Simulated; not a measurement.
Mn(bpy)Cl2 (C₁₀H₈Cl₂MnN₂). Charge 0, multiplicity 6. Geometry PBE-D4/def2-SVP.

```csv
atom,x (Å),y (Å),z (Å)
Mn1,-2.300,-1.015,-0.112
N2,-0.620,-0.736,1.218
C3,-0.683,-1.021,2.534
C4,0.305,-0.616,3.435
C5,1.382,0.148,2.954
C6,1.429,0.480,1.596
C7,0.409,0.018,0.741
C8,0.349,0.316,-0.704
C9,1.442,0.787,-1.456
C10,1.277,1.026,-2.824
C11,0.030,0.764,-3.419
C12,-1.004,0.276,-2.616
N13,-0.859,0.083,-1.290
H14,-1.581,-1.573,2.857
H15,0.224,-0.888,4.497
H16,2.170,0.499,3.637
H17,2.238,1.113,1.205
H18,2.419,0.943,-0.978
H19,2.120,1.394,-3.427
H20,-0.138,0.927,-4.493
H21,-1.986,-0.003,-3.032
Cl22,-3.861,-0.386,1.375
Cl23,-2.761,-2.537,-1.698
```

The 6-31G sets use Cartesian d functions. B3LYP takes the VWN-RPA correlation. Single mean-field runs in def2-TZVP are fitted with def2-universal-jkfit. At HF/6-31G, HF/def2-TZVP the charge 0 sextet is spin-contaminated (final ⟨S²⟩ up to 9.55, 8.75 for a pure state).

Problem. Estimate the α-spin orbital energies around the gap (eV) with HF/6-31G, HF/def2-TZVP, PBE-D4/def2-SVP, r2SCAN-D4/def2-TZVP, B3LYP-D4/6-31G.

Solution. 
```tsv
orbital	HF/6-31G	HF/def2-TZVP	PBE-D4/def2-SVP	r2SCAN-D4/def2-TZVP	B3LYP-D4/6-31G
HOMO−9	-12.53	-12.30	-6.96	-7.65	-8.50
HOMO−8	-11.96	-11.71	-6.91	-7.42	-8.21
HOMO−7	-11.86	-11.60	-6.69	-7.21	-7.83
HOMO−6	-11.30	-11.34	-6.35	-6.97	-7.64
HOMO−5	-10.50	-10.55	-5.98	-6.67	-7.37
HOMO−4	-10.24	-10.28	-5.89	-6.47	-6.97
HOMO−3	-10.12	-10.14	-5.14	-5.79	-6.45
HOMO−2	-9.95	-9.97	-5.09	-5.73	-6.35
HOMO−1	-9.80	-9.70	-4.51	-5.17	-5.87
HOMO	-9.66	-9.49	-4.24	-4.81	-5.46
LUMO	0.97	0.85	-3.29	-3.47	-2.84
LUMO+1	1.94	1.58	-2.63	-2.73	-1.96
LUMO+2	2.08	2.02	-2.49	-2.56	-1.83
LUMO+3	3.23	3.01	-1.35	-1.34	-0.57
LUMO+4	3.41	3.28	0.06	0.33	0.74
LUMO+5	3.53	3.48	0.52	0.84	1.16
β HOMO	-10.07	-10.10	-5.63	-6.18	-6.68
β LUMO	0.52	0.52	-3.51	-3.63	-2.99
```

Run times: 5 timed runs behind this (inputs of 23 atoms) needed 2.2 to 11 s of wall time each (median 3.8 s), on one NVIDIA H100 GPU, with 2 threads of AMD EPYC 7R13. For example: B3LYP-D4/6-31G single point, 3.3 s; PBE-D4/def2-SVP single point, 3.8 s; r2SCAN-D4/def2-TZVP single point, 11 s. Launch command: `dft run in.yaml --threads 2 --pin off --events-out ev --progress --plain --max-ram 22528MiB --backend cuda --devices 0, --max-vram 18GiB`. The times give a sense of scale, and aren't a controlled comparison. The hosts and some GPUs were shared with other jobs. The program was a development build.
